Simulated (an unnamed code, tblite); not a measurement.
Removing and adding an electron: (CuOtBu)3 ring (C12H27Cu3O3). Total charge 0; singlet. Geometry: PBE-D4/def2-SVP. The unnamed code, gas phase; energy differences of separate SCF runs; the oxidised species was run as a doublet alone; the reduced species was run as a doublet alone.

Cartesian coordinates in Å:
```
Cu 1.244 0.089 0.745
O 1.860 -0.955 -0.734
C 2.728 -0.386 -1.728
C 4.045 -0.023 -1.028
C 2.948 -1.459 -2.803
C 2.081 0.865 -2.342
Cu -0.027 -1.077 -1.025
O -1.901 -0.828 -0.738
C -2.778 -1.956 -0.580
C -2.866 -2.656 -1.943
C -2.219 -2.913 0.484
C -4.144 -1.408 -0.147
Cu -1.224 0.094 0.795
O 0.036 0.798 2.048
C 0.048 2.191 2.396
C 1.237 2.409 3.341
C -1.282 2.498 3.098
C 0.201 3.049 1.131
H 3.848 0.724 -0.230
H 4.487 -0.922 -0.555
H 4.784 0.406 -1.734
H 3.627 -1.105 -3.605
H 3.380 -2.372 -2.348
H 1.975 -1.732 -3.263
H 1.109 0.597 -2.811
H 2.723 1.331 -3.118
H 1.882 1.621 -1.554
H -3.233 -1.949 -2.713
H -3.545 -3.533 -1.913
H -1.857 -3.005 -2.249
H -2.121 -2.384 1.456
H -1.209 -3.268 0.184
H -2.869 -3.800 0.633
H -4.891 -2.218 -0.017
H -4.525 -0.691 -0.901
H -4.040 -0.869 0.818
H 1.314 3.465 3.671
H 2.180 2.134 2.825
H 1.137 1.764 4.236
H -1.405 1.845 3.984
H -1.342 3.556 3.425
H -2.126 2.298 2.403
H 1.157 2.799 0.621
H -0.629 2.840 0.424
H 0.203 4.135 1.358
```

The xTB rows come from tblite. Single mean-field runs in def2-TZVP are fitted with def2-universal-jkfit. HOMO above LUMO, or a gap near zero within one spin, warns that the state may not be the lowest or that an electron is smeared out.

```json
{"level": "PBE-D4/def2-TZVP", "−HOMO (eV)": "4.48", "vertical IE (eV)": "6.88", "−LUMO (eV)": "1.56", "vertical EA (eV)": "-0.07", "HOMO–LUMO gap (eV)": "2.91", "IE − EA (eV)": "6.95", "remarks": "HOMO above zero (-1 doublet), gap within one spin near zero (+1 doublet)"}
{"level": "PBE0-D4/def2-TZVP", "−HOMO (eV)": "5.86", "vertical IE (eV)": "7.26", "−LUMO (eV)": "0.56", "vertical EA (eV)": "-0.50", "HOMO–LUMO gap (eV)": "5.30", "IE − EA (eV)": "7.77", "remarks": "HOMO above zero (-1 doublet)"}
{"level": "BHLYP-D4/def2-TZVP", "−HOMO (eV)": "7.32", "vertical IE (eV)": "7.42", "−LUMO (eV)": "-0.29", "vertical EA (eV)": "-0.90", "HOMO–LUMO gap (eV)": "7.60", "IE − EA (eV)": "8.31", "remarks": "HOMO above zero (-1 doublet), spin-contaminated (⟨S²⟩ 0.87) (+1 doublet)"}
```

Q: Estimate the rows for GFN1-xTB, GFN2-xTB.

A: 
```tsv
level	−HOMO (eV)	vertical IE (eV)	−LUMO (eV)	vertical EA (eV)	HOMO–LUMO gap (eV)	IE − EA (eV)
GFN1-xTB	9.98	12.06	6.15	4.03	3.83	8.03
GFN2-xTB	8.60	11.24	3.76	1.73	4.84	9.52
```

   A HOMO above zero means that the electron is unbound at that level or that self-interaction error raises the level; the energy of removing that electron tells which. Raw xTB energy differences between charge states are shifted by several eV; the methods need an empirical correction for them. Sets without diffuse functions give affinities that are too small. A negative affinity means that the extra electron isn't bound; its size then hangs on the basis.

Wall time of the runs with 45 atoms in the input: BHLYP-D4/def2-TZVP single point in the unnamed code (3 runs), 9.5 to 20 s each on one NVIDIA H100 GPU, with 2 threads; PBE0-D4/def2-TZVP single point in the unnamed code (3 runs), 12 to 28 s each on one NVIDIA H100 GPU, with 2 threads; PBE-D4/def2-TZVP single point in the unnamed code (3 runs), 12 to 40 s each on one NVIDIA H100 GPU, with 2 threads. They ran on 2 threads of AMD EPYC 7R13, plus one NVIDIA H100 GPU. The hosts and some GPUs were shared with other jobs. The unnamed code was a development build.
